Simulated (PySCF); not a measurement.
# Ionisation energy of Es⁸⁶⁺ by level of theory

Es⁸⁶⁺ [Ne] 3s2 3p1 [3p1/2^1, M_J = 1/2] → Es⁸⁷⁺ [Ne] 3s2, as a difference of total energies. All numbers are calculated (PySCF 2.14, the two-component X2C-1e Hamiltonian, in an uncontracted even-tempered set (17 s from 38 bohr⁻², ratio 2.4; 15 p from 50 bohr⁻², ratio 2.4; 4 d from 160 bohr⁻², ratio 2.6; 4 f from 240 bohr⁻², ratio 2.6)). Correlated levels: 1s2 frozen; the 50 highest virtual spinors dropped. "Screened" scales the spin-orbit matrix elements by Boettger's factors to mimic the two-electron term; Breit and QED terms are absent.

| method | ionisation energy (eV) |
| --- | --- |
| GHF (spin-free) | 12889.3 |
| GMP2 (spin-free) | 12890.1 |
| GHF (screened spin-orbit) | 14046.5 |
| GMP2 (screened spin-orbit) | 14046.2 |

Breit and QED terms and the two-electron picture change are absent.

The spin-free rows lack the spin-orbit shift.

For comparison: 14030 ± 240 eV (theoretical estimate listed by NIST; NIST Atomic Spectra Database, ionization energies).
